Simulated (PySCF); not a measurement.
One of the candidates below gave these computed data.

All candidates are C7H8O.

| technique | computed result |
| --- | --- |
| Polarisability | 77.4 au [CAM-B3LYP/def2-SVPD] |
| UV, strongest line | among the 8 lowest singlet transitions: S3 at 6.53 eV (190 nm, f = 0.176) [TDDFT CAM-B3LYP/def2-SVPD] |
| Rotational structure | rotational constants A, B, C: 4.551, 1.727, 1.491 GHz [GFN2-xTB] |
| Triplet | lowest triplet excitation (Tamm–Dancoff): 3.74 eV [TDA CAM-B3LYP/def2-SVPD] |
| UV, first state | lowest singlet excitation: 4.29 eV (289 nm, f = 0.000) [TDDFT CAM-B3LYP/def2-SVPD] |
| Dipole | 3.20 D [CAM-B3LYP/def2-SVPD] |

The electronic properties come from PySCF, for the isolated species, density fitting. Levels stand in brackets. One conformer (not necessarily the lowest) at the GFN2-xTB geometry, without solvent, vibrations or thermal averaging.

Question: Which candidate is it?
A. `OC[C@@]12C=C[C@H]3[C@@H]1[C@H]32`
B. `O=C[C@@]12C=CC[C@@H]1C2`
C. `C=CCc1ccoc1`
D. `C/C=C\c1ccoc1`

Answer: B. It is `O=C[C@@]12C=CC[C@@H]1C2`. Numbering: `[O:1]=[CH:2][C@@:3]12[CH:4]=[CH:5][CH2:6][C@@H:7]1[CH2:8]2`. Its formula, C7H8O, gives 4 degrees of unsaturation: 2 rings and 2 π bonds in the structure found. The optimised geometry has point group C1 and is an asymmetric top.

The others, at the same levels:
- `C/C=C\c1ccoc1` fails: its computed lowest singlet excitation is 5.44 eV (228 nm, f = 0.141) (against 4.29 eV), lowest triplet excitation (Tamm–Dancoff) is 3.30 eV (against 3.74 eV) and static isotropic polarisability is 84.7 au (against 77.4 au).
- `C=CCc1ccoc1` fails: its computed lowest singlet excitation is 6.13 eV (202 nm, f = 0.122) (against 4.29 eV), lowest triplet excitation (Tamm–Dancoff) is 4.03 eV (against 3.74 eV) and strongest line among the 8 lowest singlet transitions is S6 at 7.31 eV (170 nm, f = 0.235) (against S3 at 6.53 eV).
- `OC[C@@]12C=C[C@H]3[C@@H]1[C@H]32` fails: its computed lowest singlet excitation is 5.67 eV (219 nm, f = 0.061) (against 4.29 eV), static isotropic polarisability is 75.1 au (against 77.4 au) and dipole moment is 2.30 D (against 3.20 D).

Each candidate is one conformer, not necessarily the lowest. Dipoles, sizes and rotational constants follow the conformer. The torsions of the flexible species, by atom-mapped SMILES:
- `[CH3:1]/[CH:2]=[CH:3]\[c:4]1[cH:5][cH:6][o:7][cH:8]1`: C2–C3–C4–C5 179°
- `[CH2:1]=[CH:2][CH2:3][c:4]1[cH:5][cH:6][o:7][cH:8]1`: C1–C2–C3–C4 121°, C2–C3–C4–C5 -76°

The conformers of `O=C[C@@]12C=CC[C@@H]1C2` and `OC[C@@]12C=C[C@H]3[C@@H]1[C@H]32` aren't listed.

Run times: 4 timed runs behind this (TDDFT CAM-B3LYP/def2-SVPD; inputs of 16 atoms) needed 52 to 86 s of wall time each, on one thread of Arm Neoverse N1 or Intel Xeon at 2.7 GHz (where recorded). Some hosts were shared with other jobs, which can slow a run.
